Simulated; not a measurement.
Reactions of CH3ClGeO (`C[O][Ge][Cl]`).

Computed with an electronic-structure code on PBE0-D4/def2-TZVP structures; ΔE is electronic, products minus reactants. CCSD(T)/CBS is the MP2 limit (def2-TZVPP, def2-QZVPP) plus CCSD(T) − MP2 in def2-TZVPP, frozen cores. This one scheme is used for every species. Functionals use def2-TZVPP. Triplets are unrestricted, without spin–orbit coupling. For Br, Ge outer-core shells are correlated without core-valence functions, which leaves a few kJ/mol of doubt a bond. Scalar relativity is left out up to krypton. Each species was taken in one conformer, which may not be the lowest.

```csv
reaction,CCSD(T)/CBS(def2) (eV)
`C[O][Ge][Cl]` + `CNC` → `C[N](C)[Ge][Cl]` + CH₃OH,0.08
`C[O][Ge][Cl]` + HCl → `[Cl][Ge][Cl]` + CH₃OH,?
`C[O][Ge][Cl]` + CH₃SH → `C[O][Ge][S]C` + HCl,0.38
`C[O][Ge][Cl]` → `[CH2]` (triplet) + `[OH][Ge][Cl]`,3.95
`C[O][Ge][Cl]` + H₂O → `C[O][Ge][OH]` + HCl,?
`C[O][Ge][Cl]` + `OB(Br)Br` → `COB(Br)Br` + `[OH][Ge][Cl]`,-0.05
`C[O][Ge][Cl]` + `O[SiH3]` → `[SiH3][O][Ge][Cl]` + CH₃OH,-0.09
`C[O][Ge][Cl]` + H₂ → `C[O][GeH]` + HCl,?
`C[O][Ge][Cl]` + `[NH2][AlH][Br]` → `[Cl][Ge][Br]` + `C[O][AlH][NH2]`,0.10
`C[O][Ge][Cl]` + `C=C(C)O` → `C=C(C)OC` + `[OH][Ge][Cl]`,-0.14
```

Q: Fill in the missing values. (An estimate is asked.)

A: Computed: `C[O][Ge][Cl]` + HCl → `[Cl][Ge][Cl]` + CH₃OH: -0.21 eV; `C[O][Ge][Cl]` + H₂O → `C[O][Ge][OH]` + HCl: +0.45 eV; `C[O][Ge][Cl]` + H₂ → `C[O][GeH]` + HCl: +1.36 eV.

Largest T1 diagnostic: 0.016, for `C[O][GeH]`.

Wall times of runs on species here (2 to 13 atoms): PBE0-D4/def2-TZVPP single point (23 runs), 0.05 to 12 s each; MP2/def2-QZVPP single point (13 runs), 4.3 to 67 s each; PBE0-D4/def2-TZVP relaxation (23 runs), 0.15 to 99 s each; PBE0-D4/def2-TZVP vibrational analysis (21 runs), 0.15 s to 8.3 min each. They ran on 2 to 4 threads of various AMD EPYC, Arm Neoverse and Intel Xeon processors (where recorded). Some hosts were shared, and the program was a development build.
